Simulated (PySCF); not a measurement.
Compound: C₈H₁₈N (charge +1).
Atom-mapped SMILES: `[CH3:1][CH2:2][CH2:3][C@@H:4]1[CH2:5][NH2+:6][C@H:7]([CH3:8])[CH2:9]1`

Definitions: NICS(0) = −σiso at the ring centroid; NICS(1) = −σiso and NICS(1)zz = −σzz at ±1 Å along the ring normal z. Level: GIAO PBE0/pcSseg-1 (PySCF, non-relativistic, gas phase) on the GFN2-xTB geometry, one conformer.

Ring bond lengths (Å), with Mayer bond orders in brackets: C4–C5 1.532 (0.97), C5–N6 1.498 (0.85), N6–C7 1.520 (0.80), C7–C9 1.524 (0.99), C9–C4 1.531 (1.01).

**Question.** What do the NICS probes read (ppm)?

**Answer.** 
| ring | type | NICS(0) | NICS(1), two faces | NICS(1)zz, two faces | rms pucker (Å) | centre to ring atoms, mean (Å) |
| --- | --- | --- | --- | --- | --- | --- |
| C4–C5–N6–C7–C9 | 5-membered ring with N; formal bonds all single | -6.7 | -4.3 / -4.0 | -3.0 / -4.1 | 0.18 | 1.27 |

**Question.** What can be read from them?

**Answer.** 
- C4–C5–N6–C7–C9: mean NICS(1)zz -3.5 ppm, shielded. C4, C5, N6, C7, C9 have four or more neighbours; no verdict on aromaticity is drawn.

**Question.** List the ring angles and the Hirshfeld charges of the ring atoms.

**Answer.** 
- C4–C5–N6–C7–C9: C4 101.7° (-0.017 e), C5 105.2° (+0.013 e), N6 108.6° (+0.040 e), C7 103.4° (+0.057 e), C9 103.8° (-0.061 e); sum 522.8° against 540° for a flat convex ring.

**Question.** How shielded are the nuclei of the rings and their hydrogens (means over atoms taken as equivalent)?

**Answer.** 
```csv
atoms,environment,σ isotropic (ppm),"principal values of the symmetric part, first atom (ppm)"
C4,sp3 CH carbon,140.2,"109.5, 142.8, 168.5"
C5,sp3 carbon bound to nitrogen,129.5,"87.4, 136.8, 164.5"
N6,ammonium nitrogen,181.8,"130.3, 195.8, 219.4"
C7,sp3 carbon bound to nitrogen,121.2,"72.5, 131.3, 159.8"
C9,ring CH2 carbon,142.9,"115.9, 143.4, 169.3"
H on C4,methine hydrogen,29.22,"25.7, 28.5, 33.4"
H on C5,methylene hydrogen,28.69,"23.1, 29.3, 33.6"
H on C5,methylene hydrogen,27.80,"21.7, 28.4, 33.3"
H on N6,N–H hydrogen,27.55,"20.7, 25.2, 36.7"
H on N6,N–H hydrogen,26.63,"19.6, 23.3, 37.0"
H on C7,methine hydrogen,27.76,"25.0, 25.4, 32.9"
H on C9,methylene hydrogen,30.15,"25.2, 31.0, 34.2"
H on C9,methylene hydrogen,29.05,"24.3, 27.7, 35.1"
```

Cost: the PBE0/pcSseg-1 NMR shielding run behind this (27 atoms in its input) took 52 s of wall time on one thread of Arm Neoverse V1, with a peak memory of 1 GiB. The host was shared with other jobs, which can slow a run.
